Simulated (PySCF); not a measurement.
Molecule: SMILES O[SiH](O)[SeH], H₄O₂SeSi.

Bonds (- single, = double, # triple, : aromatic): O1-Si2, Si2-O3, Si2-Se4. O1 carries H5; Si2 carries H6; O3 carries H7; Se4 carries H8.

Frames of a GFN2-xTB Langevin trajectory at 400 K; GIAO PBE0/pcSseg-1 shieldings in PySCF 2.14.0 with density-fitted response routines, gas phase, non-relativistic; equivalent atoms averaged within each frame.

δ = σ(ref) − σ, references computed at the same level: H2O for ¹⁷O (336.08 ppm); TMS for ²⁹Si (349.16 ppm) and ¹H (31.72 ppm); ⁷⁷Se (1758.31 ppm) against Me2Se. The references are static minima.

How do the shifts (ppm) fluctuate along the trajectory?

Answers


```
         time (fs)  O1/O3    Si2   Se4    H6  H5/H7     H8
               250   63.2  -19.6  -227  5.76   2.57   1.08
               425   81.9  -26.3  -173  6.46   1.82   1.26
               625   63.7  -36.5  -364  7.03   2.73  -0.47
               800   80.8  -45.1  -182  5.70   3.26   0.80
              1000   92.9  -14.8  -350  6.39   3.98  -0.04
    mean of frames   76.5  -28.4  -259  6.27   2.87   0.53
standard deviation   12.8   12.4    92  0.55   0.81   0.75
```

5 frames give an uncertainty of the mean of about the standard deviation over 2.2 at best, since frames this close in time may not be independent; classical motion lacks zero-point vibration, and the reference would need the same averaging.

Timing: 4 timed runs behind this (PBE0/pcSseg-1 NMR shielding; inputs of 8 atoms) took 5.5 to 5.8 s of wall time each, on one thread of Intel Xeon 6975P-C. The hosts were shared, so the times are rough.
